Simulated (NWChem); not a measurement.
```
          SMILES            formula       geometry optimised at
-  -------------  -----------------  --------------------------
A  C[Si@@H](F)Cl           CH4ClFSi         PBE-D3(BJ)/def2-SVP
B       CO[Si]Br  CH3BrOSi, singlet         PBE-D3(BJ)/def2-SVP
C   C=C(F)C(=C)F             C4H4F2  B3LYP/6-31G* (spherical d)
D   [SiH](F)(F)N            SiNH3F2               PBE0/def2-SVP
```

**Question.** Rank by dipole moment, lowest first, as NWChem gives it at PBE/aug-pcseg-1. Flexible species stand in one conformer each, which need not be the lowest.

**Answer.** C (0.00 D), B (1.79 D), A (2.23 D), D (2.68 D)
